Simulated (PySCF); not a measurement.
**Heavy-atom effects in `Br/C=C\C=O`, C$_{3}$H$_{3}$BrO**

Atom-mapped SMILES (the numbers label the heavy atoms): `[O:1]=[CH:2]/[CH:3]=[CH:4]\[Br:5]`. Each H is labelled by its parent atom.

[PySCF integrals, density fitting: GIAO shieldings; PBE0/pcJ-1 (dyall-v2z on Br), no solvent, Gaussian nuclear model, structure from PBE0-D3(BJ)/def2-SVP]

Isotropic shieldings, non-relativistic:
```json
{"atoms": "Br5", "σ (ppm)": "2131"}
{"atoms": "O1", "σ (ppm)": "-392.7"}
{"atoms": "C2", "σ (ppm)": "-8.3"}
{"atoms": "C3", "σ (ppm)": "41.7"}
{"atoms": "C4", "σ (ppm)": "31.3"}
{"atoms": "H(C2)", "σ (ppm)": "21.12"}
{"atoms": "H(C3)", "σ (ppm)": "24.98"}
{"atoms": "H(C4)", "σ (ppm)": "24.07"}
```

(1) Give the shieldings of the two-component calculation and the changes.

(2) How much does spin–orbit coupling lower the total energy, and what happens to the HOMO–LUMO gap?

## Answers

(1) 
| atoms | place against the nearest atom past Zn | scalar change | spin change | σ, full (ppm) |
| --- | --- | --- | --- | --- |
| Br5 | itself | -11 | +317 | 2437 |
| O1 | 4 bonds away | +0.1 | +2.8 | -389.8 |
| C2 | 3 bonds away | 0.0 | -0.2 | -8.4 |
| C3 | 2 bonds away | +0.2 | +2.0 | 43.9 |
| C4 | bonded | -2.0 | +16.9 | 46.2 |
| H(C2) | 4 bonds away | -0.01 | 0.00 | 21.10 |
| H(C3) | 3 bonds away | 0.00 | -0.21 | 24.77 |
| H(C4) | 2 bonds away | -0.05 | -0.12 | 23.89 |

Scalar change: spin-free X2C less non-relativistic. Spin change: spin–orbit X2C less spin-free X2C; at a heavy nucleus it also holds the spin-dependent field terms, which shield all compounds of the element alike (a few ppm at F already). Among H and C the largest spin change is at C4 (bonded): shielded by 16.9 ppm, so its chemical shift falls against a spin-free estimate.

(2) With screened-nuclear spin–orbit coupling the energy falls by 2.1 eV, nearly all of it in the cores of the heavy atoms; the gap stays at 5.42 eV.

Cost: 3 timed runs behind this (PBE0/pcJ-1 Br:dyall-v2z NMR shielding; inputs of 8 atoms) took 18 to 63 s of wall time each, on one thread of Intel Xeon 6975P-C. The hosts were shared with other jobs.
